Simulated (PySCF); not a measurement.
CH$_{4}$Mg (SMILES [CH3][MgH]), singlet, geometry from GFN2-xTB (such geometries of metal compounds can be far from the true shape); PySCF with PBE/6-31+G*.

A correct input:

Here is a job for PySCF.
```python
from pyscf import gto, scf, dft

mol = gto.M(
    atom='''
Mg   -0.647465   -0.547369   -0.116275
H    -2.322689   -0.558492   -0.291095
C     1.027350    0.694180    0.168618
H     1.522486    0.603416    1.136401
H     0.596973    1.702785    0.128495
H     1.808708    0.655636   -0.590208
''',
    basis='6-31+g*',
    charge=0,
    spin=0,
    verbose=4,
)

mf = dft.RKS(mol)
mf.xc = 'pbe'
mf.kernel()
```

It converges to -240.34433 Eh.

Edit:
```diff
 mf = dft.RKS(mol)
-mf.xc = 'pbe'
+mf.xc = ',pbe'
 mf.kernel()
```

Task: What does the program do after this edit?

Result: A comma was put ahead of the name, which keeps the correlation part alone. The run ends without an error, but with the wrong result: -218.35415 Eh against -240.34433 Eh for the correct input (21.99 Eh). Signs: functional in use ,pbe in place of pbe.

Edit:
```diff
 mf = dft.RKS(mol)
-mf.xc = 'pbe'
+mf.xc = 'pbe,lyp'
 mf.kernel()
```

Task: What does the program do after this edit?

Result: The correlation part of another functional was typed. The run ends without an error, but with the wrong result: -240.38513 Eh against -240.34433 Eh for the correct input (-25.60 kcal/mol). Signs: functional in use pbe,lyp in place of pbe.
